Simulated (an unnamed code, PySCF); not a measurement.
Reaction R1 → P1, each structure at its B3LYP-D3(BJ)/def2-TZVP stationary point, reached from a drawn start; harmonic modes at that level show minima.
R1, CF6Si (SMILES FC(F)(F)[Si](F)(F)F) (charge 0, multiplicity 1):
| atom | x (Å) | y (Å) | z (Å) |
|---|---|---|---|
| F | 1.5805 | -0.2266 | -1.0742 |
| C | 0.9575 | -0.0658 | 0.1118 |
| F | 1.4619 | 1.0447 | 0.6887 |
| F | 1.2899 | -1.1157 | 0.8913 |
| Si | -0.9387 | 0.0645 | -0.1096 |
| F | -1.2684 | 1.2993 | -1.0223 |
| F | -1.4714 | -1.2504 | -0.7832 |
| F | -1.6113 | 0.2500 | 1.2973 |
P1, CF6Si (SMILES F[C]F.F[Si](F)(F)F) (charge 0, multiplicity 1):
```xyz
8

Si     0.811     0.811     0.812
F      1.724     1.715     1.719
F      1.746    -0.078    -0.078
F     -0.075     1.756    -0.072
F     -0.077    -0.075     1.753
C     -1.081    -1.067    -1.073
F     -1.299    -2.339    -0.928
F     -1.749    -0.723    -2.133
```

P less R. No zero-point or thermal terms. One arrangement of each flexible species, with no search for the lowest. No counterpoise correction.

Cores are frozen in the correlated methods.

The values were computed with the unnamed code (Gaussian basis) for Hartree–Fock, density functionals and correlated methods; PySCF for the D3/D4 terms. No computed number here is a measurement.

### Question
What reaction energy does CCSD(T)/aug-cc-pV(D+d)Z give?

### Answer
52 kJ/mol

### Question
Predict the reaction energy from B2PLYP-D4/def2-TZVPPD.

### Answer
45 kJ/mol

### Question
What is the computed reaction energy (B3LYP/def2-TZVPPD)?

### Answer
45 kJ/mol

The unnamed code is a program for electronic structure.
